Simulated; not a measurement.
Molecule: H3S2, charge 1, multiplicity 1. SMILES: S[SH2+]
Coordinates optimised at B3LYP-D3(BJ)/def2-TZVP:
```
S
H 1 1.3566
H 1 1.3566 2 94.20
S 1 2.0776 2 101.00 3 -102.08
H 4 1.3496 1 91.36 2 -131.73
```
Charge +1, spin multiplicity 1.

Wanted: vertical triplet-singlet gap, E(triplet) - E(singlet), in eV. Terms: no dispersion term unless named; valence correlation only; UHF or UKS for open shells; no spin-orbit coupling; 6-311+G** with 5d, 6d on Na to Ar; non-relativistic; each state is the SCF solution reached for its charge and spin. CBS(X,Y): correlation extrapolated as X^-3; Hartree-Fock from the larger set. The bracket is a focal-point correction in the basis named. Ab initio and DFT rows: single points at B3LYP-D3(BJ) geometries. Levels can end on unlike triplets.

```tsv
species	coefficient	E at B3LYP/6-311+G**, Eh	E at wB97M-V/def2-TZVPD, Eh
charge 1, triplet	+1	-797.78396	-797.70317
charge 1, singlet	-1	-797.91690	-797.84371
```

Coupled cluster is a level with limits of its own, used here on species with T1 under 0.025 (0.045 for open shells) and stable references: RI-MP2/CBS(aug-cc-pV(T+d)Z,aug-cc-pV(Q+d)Z)+[CCSD(T)-MP2]/aug-cc-pV(T+d)Z. Value to compare with, RI-MP2/CBS(aug-cc-pV(T+d)Z,aug-cc-pV(Q+d)Z)+[CCSD(T)-MP2]/aug-cc-pV(T+d)Z: 3.81 eV. 1 Eh = 27.2114 eV.

Task: Work the quantity out at each level, and compare with RI-MP2/CBS(aug-cc-pV(T+d)Z,aug-cc-pV(Q+d)Z)+[CCSD(T)-MP2]/aug-cc-pV(T+d)Z.

Result: 
- B3LYP/6-311+G**: the sum of coefficient times E is 0.13294 Eh, or 3.617 eV. Result: 3.62 eV. Its difference against RI-MP2/CBS(aug-cc-pV(T+d)Z,aug-cc-pV(Q+d)Z)+[CCSD(T)-MP2]/aug-cc-pV(T+d)Z is -0.19 eV.
- wB97M-V/def2-TZVPD: the sum of coefficient times E is 0.14054 Eh, or 3.824 eV. Result: 3.82 eV. Its difference against RI-MP2/CBS(aug-cc-pV(T+d)Z,aug-cc-pV(Q+d)Z)+[CCSD(T)-MP2]/aug-cc-pV(T+d)Z is 0.01 eV.
